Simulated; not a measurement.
Gas-phase electronic energies from the program, PBE0-D4/def2-TZVP geometries. CCSD(T)/CBS adds triple-zeta CCSD(T) − MP2 to the extrapolated MP2 energy (def2 sets, frozen cores). DFT in def2-TZVPP. One conformer a species, not always the lowest. Close contacts that the SMILES don't draw, and that count in the energies: O···B 1.73 Å in `BC(=O)CO`.

Consider the formal exchange of groups at a B–C bond: `BC(=O)CO` + `C1[SiH2][SiH2]1` → `BC1[SiH2][SiH2]1` + `O=CCO`.

`BC(=O)CO`:

Cartesian coordinates in Å:
```
B -0.464 1.085 0.290
C 0.062 -0.227 1.045
O 0.268 -0.627 2.156
C 0.288 -0.999 -0.268
O -0.261 0.076 -1.101
H -1.627 1.370 0.346
H 0.318 1.992 0.168
H 1.337 -1.190 -0.504
H -0.311 -1.899 -0.410
H 0.391 0.418 -1.721
```

`C1[SiH2][SiH2]1`:

```xyz
9

C     0.826    0.095    0.535
Si   -0.344    1.009   -0.647
Si   -0.559   -1.113    0.062
H     1.825   -0.129    0.168
H     0.852    0.437    1.568
H     0.202    1.334   -1.986
H    -1.136    2.114   -0.059
H    -1.502   -1.484    1.143
H    -0.163   -2.264   -0.783
```

`BC1[SiH2][SiH2]1`:

Cartesian coordinates in Å:
```
B 1.130 -0.348 1.070
C 0.267 -0.755 -0.100
Si -0.004 0.416 -1.543
Si -1.213 0.472 0.337
H 1.377 -1.119 1.954
H 1.541 0.779 1.152
H -0.049 -1.794 -0.183
H -0.622 -0.185 -2.745
H 1.075 1.383 -1.838
H -0.992 1.392 1.474
H -2.509 -0.239 0.421
```

`O=CCO`:

```xyz
8

O     0.618    1.610   -0.034
C     0.841    0.432    0.068
C    -0.256   -0.584    0.009
O    -1.501    0.000   -0.171
H     1.869    0.046    0.211
H    -0.015   -1.285   -0.806
H    -0.215   -1.173    0.939
H    -1.342    0.955   -0.216
```

```
             level  ΔE (kcal/mol)  difference from CCSD(T)/CBS
           PBE0-D4          -12.4                          1.1
        r2SCANh-D4          -12.7                          0.8
           ωB97X-V          -11.6                          1.9
           ωB97M-V          -12.2                          1.3
            revPBE          -11.6                          1.9
           r2SCANh          -12.6                          0.9
           r2SCAN0          -13.0                          0.5
RPA@PBE/def2-TZVPP          -11.6                          1.9
      MP2/def2-SVP          -11.8                          1.7
    MP2/def2-QZVPP          -14.4                         -0.9
       CCSD(T)/CBS          -13.5                            0
```

Largest T1 diagnostic among the species: 0.014.

From BLYP to BHLYP (50 % exact exchange), in def2-TZVPP and without D4, ΔE moves by −1.3 kcal/mol. Leaving LDA and LC-ωPBE aside and taking each functional with its dispersion term where it has one, the values, not all of them listed here, spread over 2.3 kcal/mol, from BHLYP-D4 to ωB97X-V. LDA lies +1.1 kcal/mol from PBE without D4. At CCSD(T), def2-SVP lies +2.5 kcal/mol from the extrapolated value and def2-TZVPP +0.8 kcal/mol.

CCSD(T)/CBS has its own doubt, a few kJ/mol and more with outer-core shells, so smaller differences from it don't rank the levels.

Wall-clock times of runs on species here (8 to 11 atoms): CCSD(T)/def2-SVP single point (4 runs), 1.9 to 7.5 s each; BHLYP-D4/def2-TZVPP single point (4 runs), 1.9 to 4.6 s each; r2SCANh-D4/def2-TZVPP single point (4 runs), 3.5 to 8 s each; wB97M-V/def2-TZVPP single point (4 runs), 8 to 18 s each; PBE0-D4/def2-TZVP relaxation (4 runs), 18 to 51 s each; PBE0-D4/def2-TZVP vibrational analysis (4 runs), 70 s to 3.2 min each. They ran on 2 threads of various AMD EPYC and Arm Neoverse processors. The hosts were shared, so the times are rough. The program was a development build.
